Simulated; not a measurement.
A structure relaxed at PBE0-D4/def2-SVP, charge 0, singlet:

Cartesian coordinates in Å:
```
Ta 0.016 -0.069 -0.069
C -1.337 0.710 1.856
C -0.946 1.881 1.164
C 0.460 1.998 1.262
C 0.940 0.899 2.016
C -0.172 0.104 2.386
H -2.351 0.318 1.932
H -1.606 2.546 0.608
H 1.071 2.773 0.802
H 1.983 0.686 2.245
H -0.133 -0.829 2.947
O -0.815 -1.803 0.152
C -0.463 -3.081 0.548
H -1.016 -3.836 -0.039
H -0.699 -3.247 1.617
H 0.621 -3.246 0.406
O 1.654 -1.107 -0.022
C 2.984 -0.936 -0.367
H 3.426 -1.895 -0.688
H 3.575 -0.563 0.492
H 3.079 -0.205 -1.191
O 0.998 0.948 -1.401
C 0.687 1.965 -2.288
H -0.322 1.816 -2.714
H 1.422 1.993 -3.113
H 0.703 2.957 -1.790
O -1.481 0.270 -1.255
C -2.790 -0.170 -1.353
H -2.865 -1.236 -1.069
H -3.160 -0.051 -2.387
H -3.462 0.407 -0.687
```

(1) Give its formula, name or SMILES.

(2) Summarise the bond lengths by kind (pairs closer than 1.2 times the sum of covalent radii, bridged metal pairs left out).

## Answers

(1) TaCp(OMe)4 (C9H17O4Ta).

(2) 5 × C–C 1.41 to 1.42 Å; 5 × C–Ta 2.47 to 2.50 Å; 4 × C–O 1.38 to 1.39 Å; 4 × O–Ta 1.94 Å; 17 × C–H 1.09 to 1.11 Å. The metal has 9 neighbours: C 2.48 Å, C 2.50 Å, C 2.50 Å, C 2.48 Å, C 2.47 Å, O 1.94 Å, O 1.94 Å, O 1.94 Å, O 1.94 Å.

In the def2 sets Ta takes a core potential; there is no spin–orbit coupling.

The PBE0-D4/def2-SVP relaxation behind this (31 atoms in its input) took 2.7 min of wall time on 4 threads of Arm Neoverse V2. Command: `dft run in.yaml --threads 4 --pin off --events-out ev --progress --plain --max-ram 6963MiB`. The host was shared with other jobs. The program was a development build.
